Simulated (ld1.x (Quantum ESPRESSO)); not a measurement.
**revPBE TM dataset for Pu (Z = 94), scalar-relativistic all-electron reference.**

ld1.x (Quantum ESPRESSO) 7.5 input, shortened:

```
&input
   title='Pu', zed=94., rel=1, dft='REVPBE', iswitch=3,
   config='[Rn] 5f6 6d0 7s1.75 7p0.25'
 /
 &inputp
   pseudotype=2, tm=.true., lloc=-1, rcloc=2.95,
   nlcc=.true., rcore=1.05
 /
4
6S  1  0   2.00   0.00  2.30  2.30  0.0
6P  2  1   6.00   0.00  2.65  2.65  0.0
6D  3  2   0.00   0.00  3.55  3.55  0.0
5F  4  3   6.00   0.00  1.40  1.40  0.0
 &test
   configts(1)='5f6 6s2 6p6 6d0 7s1.75 7p0.25'
 /
```

Occupied shells without a wave of their own: 7p, 7s. They enter only through the test configuration that unscreens the potential, and ld1.x also counts them in the model core charge.

All-electron outer shells of the reference configuration (revPBE, scalar-relativistic, ld1.x):

```tsv
shell	level (eV)	outermost node (bohr)	outermost maximum (bohr)
5p	-223.36	0.39	0.67
5d	-106.34	0.41	0.76
6s	-49.40	0.75	1.29
6p	-22.77	0.85	1.56
7s	-4.04	1.69	3.47
5f	-2.34	0.42	0.99
6d	-1.56	1.03	2.45
7p	-1.14	2.18	5.11
```

Q: Is a potential produced?

A: No. ld1.x (Quantum ESPRESSO) 7.5 stopped with "run_pseudo: Errors in PS-KS equation": the pseudo-atom solver did not find the valence states with the expected number of nodes, which is the usual sign of a ghost state. Before that it printed "Warning: n=4, l=3 expected 0 nodes, found 1".

Run time: the calculation behind this lasted 2.1 s of wall time on one thread (processor not recorded).
